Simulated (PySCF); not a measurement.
# Two-component Hartree-Fock for Db⁸¹⁺ (dubnium, charge +81)

Start: [Ar] 3d6; 3d3/2 filled at m_j = -3/2, -1/2, +1/2, +3/2; 3d5/2 filled at m_j = +3/2, +5/2. Calculated with PySCF 2.14 in an uncontracted even-tempered set (14 s from 34 bohr⁻², ratio 2.8; 13 p from 44 bohr⁻², ratio 2.8; 8 d from 44 bohr⁻², ratio 2.8; 3 f from 150 bohr⁻², ratio 3): generalised Hartree-Fock with the X2C-1e Hamiltonian and a Gaussian nucleus; one run each with spin-orbit coupling (SO) switched off, then screened by Boettger's factors.

```csv
spinor shell,electrons,"ε, spin-free (eV)","ε, screened SO (eV)",weight of nominal j (screened SO),"rms radius, screened SO (bohr)"
1s1/2,2,-168665.1,-168466.4,1.000,0.0122
2s1/2,2,-38718.6,-38649.5,1.000,0.0498
2p1/2,2,-31897.8,-37699.1,1.000,0.0411
3s1/2,2,-14548.7,-14527.5,1.000,0.125
3p1/2,2,-12629.2,-14140.7,1.000,0.117
3p3/2,4,-12629.2,-12128.3,1.000,0.138
3d3/2,4,-11418.3,-11625.5,0.999,0.117
3d5/2,2,-11418.3,-11250.9,0.999,0.122
```

Problem. Where does 2p3/2 lie, and what is the 2p spin-orbit splitting (screened SO)?

Solution. At -30059.8 eV, 7639.3 eV above 2p1/2.

```tsv
quantity	spin-free	screened SO
E (hartree)	-31835.27252	-32066.93405
M_J	4	4
⟨J²⟩	20.000	20.001
⟨L²⟩	6.000	14.301
⟨S²⟩	6.000	2.827
```

Each row is a mean over spinors that exchange with the open shell spreads, by up to 56.899 eV (3p3/2).

Breit and QED terms are absent; they matter most for the inner s and p1/2 levels.

Densities and radii are taken from the X2C orbitals without a picture-change correction, which distorts them close to the nucleus.

Without spin-orbit coupling the j labels of p, d and f shells carry no meaning; the spin-free column gives the mean over the occupied spinors of each nl shell.

Time and hardware: of two timed runs behind this, the shorter took 7.6 s of wall time and the longer 17 s, on one thread of Arm Neoverse N1. The hosts were shared with other jobs, which can slow a run. Work shared with other runs, such as the integrals, isn't counted.
